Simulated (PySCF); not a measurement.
PySCF input for C2H5O2, SMILES [OH+]=COC, charge +1, B3LYP/def2-TZVPD. The structure is a stationary point at B3LYP-D3(BJ)/def2-SVP. The isomer is the one that the SMILES or the coordinates give; other isomers of the formula were not compared. Other conformers were not sampled.

```python
import numpy as np
from pyscf import gto, scf, dft, lo
from pyscf.data import radii
from pyscf.prop.polarizability import rks as pol

mol = gto.M(
    atom='''
    C    -0.39624809   -1.47197729   -0.00000000
    O     0.69856521   -0.49159539    0.00000000
    C     0.53355429    0.75700073   -0.00000000
    O    -0.57304364    1.39062617    0.00000000
    H    -0.98988342   -1.34545379   -0.91684421
    H     0.10379195   -2.44553576   -0.00000000
    H    -0.98988341   -1.34545380    0.91684421
    H     1.44226484    1.37648154   -0.00000000
    H    -1.39429975    0.85757491    0.00000000
    ''',
    basis='def2-TZVPD',
    charge=1,
    spin=0,
    symmetry=True,
    max_memory=1600,
    verbose=4,
)
mf = dft.RKS(mol, xc='b3lyp').density_fit(auxbasis='def2-universal-jkfit')
mf.grids.level = 3
mf.conv_tol = 1e-10
mf.max_cycle = 100
mf.kernel()
mf.analyze()

# [left out here: the lines that compute and print the populations, bond orders and multipoles]
```

Output:

```
PySCF version 2.14.0

[INPUT] verbose = 4
[INPUT] num. atoms = 9
[INPUT] num. electrons = 32
[INPUT] charge = 1
[INPUT] spin (= nelec alpha-beta = 2S) = 0
[INPUT] symmetry True subgroup None
[INPUT] Mole.unit = angstrom
[INPUT] Symbol           X                Y                Z      unit          X                Y                Z       unit  Magmom
[INPUT]  1 C     -0.396248090000  -1.471977290000   0.000000000000 AA   -0.748800367482  -2.781633939679   0.000000000000 Bohr   0.0
[INPUT]  2 O      0.698565210000  -0.491595390000   0.000000000000 AA    1.320096927049  -0.928980651199   0.000000000000 Bohr   0.0
[INPUT]  3 C      0.533554290000   0.757000730000   0.000000000000 AA    1.008271480687   1.430524055796   0.000000000000 Bohr   0.0
[INPUT]  4 O     -0.573043640000   1.390626170000   0.000000000000 AA   -1.082895537024   2.627902602953   0.000000000000 Bohr   0.0
[INPUT]  5 H     -0.989883420000  -1.345453790000  -0.916844210000 AA   -1.870608559048  -2.542539176358  -1.732584455793 Bohr   0.0
[INPUT]  6 H      0.103791950000  -2.445535760000   0.000000000000 AA    0.196138359435  -4.621392814230   0.000000000000 Bohr   0.0
[INPUT]  7 H     -0.989883410000  -1.345453800000   0.916844210000 AA   -1.870608540151  -2.542539195255   1.732584455793 Bohr   0.0
[INPUT]  8 H      1.442264840000   1.376481540000   0.000000000000 AA    2.725485546690   2.601173126120   0.000000000000 Bohr   0.0
[INPUT]  9 H     -1.394299750000   0.857574910000   0.000000000000 AA   -2.634844663050   1.620581711199   0.000000000000 Bohr   0.0

nuclear repulsion = 130.086149762051
point group symmetry = Cs
symmetry origin: [-1.71793281e-09 -1.14528866e-09  0.00000000e+00]
symmetry axis x: [ 1.00000000e+00 -6.96379326e-10  6.79413636e-10]
symmetry axis y: [-6.96379326e-10 -1.00000000e+00  2.06530361e-10]
symmetry axis z: [ 6.79413636e-10 -2.06530318e-10 -1.00000000e+00]
num. orbitals of irrep A' = 134
num. orbitals of irrep A" = 65
number of shells = 79
number of NR pGTOs = 269
[...]
MO #164 (A' #110), energy= 3.90839465099356 occ= 0
MO #165 (A" #55), energy= 4.01780291124746 occ= 0
MO #166 (A' #111), energy= 4.10282493257035 occ= 0
MO #167 (A' #112), energy= 4.11262343015991 occ= 0
MO #168 (A' #113), energy= 4.290689469122 occ= 0
MO #169 (A' #114), energy= 4.37363764462767 occ= 0
MO #170 (A' #115), energy= 4.48477206490182 occ= 0
MO #171 (A' #116), energy= 4.52612897382913 occ= 0
MO #172 (A" #56), energy= 4.89302128743992 occ= 0
MO #173 (A' #117), energy= 5.00023143147794 occ= 0
MO #174 (A" #57), energy= 5.06710559342077 occ= 0
MO #175 (A" #58), energy= 5.1926519661789 occ= 0
MO #176 (A' #118), energy= 5.20262768084478 occ= 0
MO #177 (A" #59), energy= 5.38582336601942 occ= 0
MO #178 (A' #119), energy= 5.5020478772753 occ= 0
MO #179 (A' #120), energy= 5.73377908771945 occ= 0
MO #180 (A" #60), energy= 5.74093588785414 occ= 0
MO #181 (A' #121), energy= 5.86963044746417 occ= 0
MO #182 (A" #61), energy= 5.88422483913961 occ= 0
MO #183 (A' #122), energy= 6.01711537812775 occ= 0
MO #184 (A" #62), energy= 6.18429172341061 occ= 0
MO #185 (A' #123), energy= 6.19644968568687 occ= 0
MO #186 (A' #124), energy= 6.31811768521048 occ= 0
MO #187 (A" #63), energy= 6.34704034947515 occ= 0
MO #188 (A" #64), energy= 6.47518751966139 occ= 0
MO #189 (A' #125), energy= 6.54758730970158 occ= 0
MO #190 (A" #65), energy= 6.62582029684703 occ= 0
MO #191 (A' #126), energy= 6.63715716263554 occ= 0
MO #192 (A' #127), energy= 6.85698796869731 occ= 0
MO #193 (A' #128), energy= 6.96703043485548 occ= 0
MO #194 (A' #129), energy= 7.02644644087872 occ= 0
MO #195 (A' #130), energy= 7.20865292321804 occ= 0
MO #196 (A' #131), energy= 22.17900846468 occ= 0
MO #197 (A' #132), energy= 22.9509820159614 occ= 0
MO #198 (A' #133), energy= 43.7891509021216 occ= 0
MO #199 (A' #134), energy= 43.9863264755597 occ= 0
 ** Mulliken pop on meta-lowdin orthogonal AOs  **
 ** Mulliken pop  **
pop of  0 C 1s            1.99988
pop of  0 C 2s            1.05392
pop of  0 C 3s            0.00311
pop of  0 C 4s            0.00101
pop of  0 C 5s            0.00029
pop of  0 C 6s            0.00025
pop of  0 C 2px           0.91008
pop of  0 C 2py           0.97022
pop of  0 C 2pz           1.16734
pop of  0 C 3px           0.00360
pop of  0 C 3py           0.00305
pop of  0 C 3pz           0.00330
pop of  0 C 4px           0.00060
pop of  0 C 4py           0.00045
pop of  0 C 4pz           0.00034
pop of  0 C 3dxy          0.00275
pop of  0 C 3dyz          0.00123
pop of  0 C 3dz^2         0.00137
pop of  0 C 3dxz          0.00197
pop of  0 C 3dx2-y2       0.00127
pop of  0 C 4dxy          0.00049
pop of  0 C 4dyz          0.00004
pop of  0 C 4dz^2         0.00060
pop of  0 C 4dxz          0.00047
pop of  0 C 4dx2-y2       0.00081
pop of  0 C 5dxy          0.00083
pop of  0 C 5dyz          0.00027
pop of  0 C 5dz^2         0.00052
pop of  0 C 5dxz          0.00024
pop of  0 C 5dx2-y2       0.00036
pop of  0 C 4f-3          0.00018
pop of  0 C 4f-2          0.00002
pop of  0 C 4f-1          0.00015
pop of  0 C 4f+0          0.00001
pop of  0 C 4f+1          0.00147
pop of  0 C 4f+2          0.00003
pop of  0 C 4f+3          0.00062
pop of  1 O 1s            1.99994
pop of  1 O 2s            1.55957
pop of  1 O 3s            0.00392
pop of  1 O 4s            0.00035
pop of  1 O 5s            0.00087
pop of  1 O 6s            0.00079
pop of  1 O 2px           1.65455
pop of  1 O 2py           1.31738
pop of  1 O 2pz           1.60450
pop of  1 O 3px           0.00385
pop of  1 O 3py           0.00421
pop of  1 O 3pz           0.00299
pop of  1 O 4px           0.00044
pop of  1 O 4py           0.00117
pop of  1 O 4pz           0.00056
pop of  1 O 5px           0.00086
pop of  1 O 5py           0.00152
pop of  1 O 5pz           0.00013
pop of  1 O 3dxy          0.00286
pop of  1 O 3dyz          0.00156
pop of  1 O 3dz^2         0.00313
pop of  1 O 3dxz          0.00145
pop of  1 O 3dx2-y2       0.00429
pop of  1 O 4dxy          0.00085
pop of  1 O 4dyz          0.00036
pop of  1 O 4dz^2         0.00063
pop of  1 O 4dxz          0.00020
pop of  1 O 4dx2-y2       0.00035
pop of  1 O 5dxy          0.00056
pop of  1 O 5dyz          0.00062
pop of  1 O 5dz^2         0.00011
pop of  1 O 5dxz          0.00011
pop of  1 O 5dx2-y2       0.00018
pop of  1 O 4f-3          0.00050
pop of  1 O 4f-2          0.00001
pop of  1 O 4f-1          0.00029
pop of  1 O 4f+0          0.00016
pop of  1 O 4f+1          0.00010
pop of  1 O 4f+2          0.00013
pop of  1 O 4f+3          0.00024
pop of  2 C 1s            1.99989
pop of  2 C 2s            0.92110
pop of  2 C 3s            0.00688
pop of  2 C 4s            0.00239
pop of  2 C 5s            0.00065
pop of  2 C 6s            0.00019
pop of  2 C 2px           0.96370
pop of  2 C 2py           0.85871
pop of  2 C 2pz           0.68855
pop of  2 C 3px           0.00789
pop of  2 C 3py           0.01009
pop of  2 C 3pz           0.00421
pop of  2 C 4px           0.00200
pop of  2 C 4py           0.00268
pop of  2 C 4pz           0.00018
pop of  2 C 3dxy          0.00383
pop of  2 C 3dyz          0.00402
pop of  2 C 3dz^2         0.00215
pop of  2 C 3dxz          0.00282
pop of  2 C 3dx2-y2       0.00393
pop of  2 C 4dxy          0.00093
pop of  2 C 4dyz          0.00036
pop of  2 C 4dz^2         0.00018
pop of  2 C 4dxz          0.00008
pop of  2 C 4dx2-y2       0.00091
pop of  2 C 5dxy          0.00053
pop of  2 C 5dyz          0.00052
pop of  2 C 5dz^2         0.00067
pop of  2 C 5dxz          0.00010
pop of  2 C 5dx2-y2       0.00126
pop of  2 C 4f-3          0.00150
pop of  2 C 4f-2          0.00005
pop of  2 C 4f-1          0.00068
pop of  2 C 4f+0          0.00053
pop of  2 C 4f+1          0.00081
pop of  2 C 4f+2          0.00007
pop of  2 C 4f+3          0.00032
pop of  3 O 1s            1.99994
pop of  3 O 2s            1.56818
pop of  3 O 3s            0.00318
pop of  3 O 4s            0.00072
pop of  3 O 5s            0.00095
pop of  3 O 6s            0.00067
pop of  3 O 2px           1.30471
pop of  3 O 2py           1.70889
pop of  3 O 2pz           1.67375
pop of  3 O 3px           0.00761
pop of  3 O 3py           0.00274
pop of  3 O 3pz           0.00216
pop of  3 O 4px           0.00072
pop of  3 O 4py           0.00056
pop of  3 O 4pz           0.00060
pop of  3 O 5px           0.00081
pop of  3 O 5py           0.00045
pop of  3 O 5pz           0.00024
pop of  3 O 3dxy          0.00693
pop of  3 O 3dyz          0.00332
pop of  3 O 3dz^2         0.00394
pop of  3 O 3dxz          0.00030
pop of  3 O 3dx2-y2       0.00223
pop of  3 O 4dxy          0.00074
pop of  3 O 4dyz          0.00035
pop of  3 O 4dz^2         0.00075
pop of  3 O 4dxz          0.00015
pop of  3 O 4dx2-y2       0.00071
pop of  3 O 5dxy          0.00029
pop of  3 O 5dyz          0.00002
pop of  3 O 5dz^2         0.00022
pop of  3 O 5dxz          0.00044
pop of  3 O 5dx2-y2       0.00046
pop of  3 O 4f-3          0.00073
pop of  3 O 4f-2          0.00002
pop of  3 O 4f-1          0.00020
pop of  3 O 4f+0          0.00018
pop of  3 O 4f+1          0.00033
pop of  3 O 4f+2          0.00008
pop of  3 O 4f+3          0.00005
pop of  4 H 1s            0.83411
pop of  4 H 2s            0.00480
pop of  4 H 3s            0.00313
pop of  4 H 2px           0.00068
pop of  4 H 2py           0.00044
pop of  4 H 2pz           0.00125
pop of  4 H 3px           0.00068
pop of  4 H 3py           0.00100
pop of  4 H 3pz           0.00040
pop of  5 H 1s            0.79346
pop of  5 H 2s            0.00600
pop of  5 H 3s            0.00365
pop of  5 H 2px           0.00053
pop of  5 H 2py           0.00114
pop of  5 H 2pz           0.00040
pop of  5 H 3px           0.00080
pop of  5 H 3py           0.00027
pop of  5 H 3pz           0.00106
pop of  6 H 1s            0.83411
pop of  6 H 2s            0.00480
pop of  6 H 3s            0.00313
pop of  6 H 2px           0.00068
pop of  6 H 2py           0.00044
pop of  6 H 2pz           0.00125
pop of  6 H 3px           0.00068
pop of  6 H 3py           0.00100
pop of  6 H 3pz           0.00040
pop of  7 H 1s            0.77363
pop of  7 H 2s            0.00930
pop of  7 H 3s            0.00480
pop of  7 H 2px           0.00166
pop of  7 H 2py           0.00175
pop of  7 H 2pz           0.00038
pop of  7 H 3px           0.00105
pop of  7 H 3py           0.00149
pop of  7 H 3pz           0.00098
pop of  8 H 1s            0.58045
pop of  8 H 2s            0.00645
pop of  8 H 3s            0.00648
pop of  8 H 2px           0.00253
pop of  8 H 2py           0.00102
pop of  8 H 2pz           0.00079
pop of  8 H 3px           0.00106
pop of  8 H 3py           0.00094
pop of  8 H 3pz           0.00087
 [note: PySCF takes these on meta-Lowdin orbitals]
 ** Mulliken atomic charges  **
charge of    0C =     -0.13314
charge of    1O =     -0.17629
charge of    2C =      0.50464
charge of    3O =     -0.29930
charge of    4H =      0.15352
charge of    5H =      0.19268
charge of    6H =      0.15352
charge of    7H =      0.20495
charge of    8H =      0.39942

WARN: System has nonzero charge 1; the dipole moment is origin-dependent.
Location of origin: [0. 0. 0.]

Dipole moment(X, Y, Z, Debye): -1.15821, -0.36873, -0.00000
Mulliken charges [-0.7423 -0.1841  0.4064 -0.299   0.3954  0.2471  0.3954  0.3912  0.3899] spin [0. 0. 0. 0. 0. 0. 0. 0. 0.]
lowdin charges [ 0.0645  0.0718 -0.1336  0.2513  0.1235  0.1228  0.1235  0.2035  0.1727] spin [0. 0. 0. 0. 0. 0. 0. 0. 0.]
meta_lowdin charges [-0.1331 -0.1763  0.5046 -0.2993  0.1535  0.1927  0.1535  0.2049  0.3994] spin [0. 0. 0. 0. 0. 0. 0. 0. 0.]
IAO charges [-0.2269 -0.1962  0.4846 -0.3315  0.186   0.229   0.186   0.247   0.422 ] spin [0. 0. 0. 0. 0. 0. 0. 0. 0.]
bond order C1-O2: Mayer 0.720, Wiberg (Lowdin) 1.522
bond order C1-C3: Mayer -0.040, Wiberg (Lowdin) 0.295
bond order O2-C3: Mayer 1.350, Wiberg (Lowdin) 2.153
bond order O2-O4: Mayer 0.080, Wiberg (Lowdin) 0.440
bond order C3-O4: Mayer 1.270, Wiberg (Lowdin) 2.180
bond order C1-H5: Mayer 0.817, Wiberg (Lowdin) 0.830
bond order O2-H5: Mayer 0.008, Wiberg (Lowdin) 0.155
bond order C1-H6: Mayer 0.986, Wiberg (Lowdin) 0.847
bond order O2-H6: Mayer 0.020, Wiberg (Lowdin) 0.169
bond order H5-H6: Mayer 0.027, Wiberg (Lowdin) 0.100
bond order C1-H7: Mayer 0.817, Wiberg (Lowdin) 0.830
bond order O2-H7: Mayer 0.008, Wiberg (Lowdin) 0.155
bond order H6-H7: Mayer 0.027, Wiberg (Lowdin) 0.100
bond order O2-H8: Mayer -0.010, Wiberg (Lowdin) 0.182
bond order C3-H8: Mayer 0.832, Wiberg (Lowdin) 0.727
bond order O4-H8: Mayer -0.020, Wiberg (Lowdin) 0.181
bond order C3-H9: Mayer 0.041, Wiberg (Lowdin) 0.184
bond order O4-H9: Mayer 0.789, Wiberg (Lowdin) 0.981
dipole / D [-1.1582 -0.3687 -0.    ] traceless quadrupole (Buckingham) / D A [[ 1.9532  4.589   0.    ]
 [ 4.589   4.2368  0.    ]
 [ 0.      0.     -6.19  ]]
ESP charges [-0.1646 -0.1979  0.5704 -0.3648  0.1597  0.2183  0.1597  0.1677  0.4516]
Isotropic polarizability 30.6206901787
Polarizability anisotropy 13.2779118526
 [note: both in bohr^3; PySCF takes this anisotropy from the diagonal elements only, leaving out xy = 0.754, so it is slightly below the rotation-invariant value]
```

The calculation finished and met its thresholds.
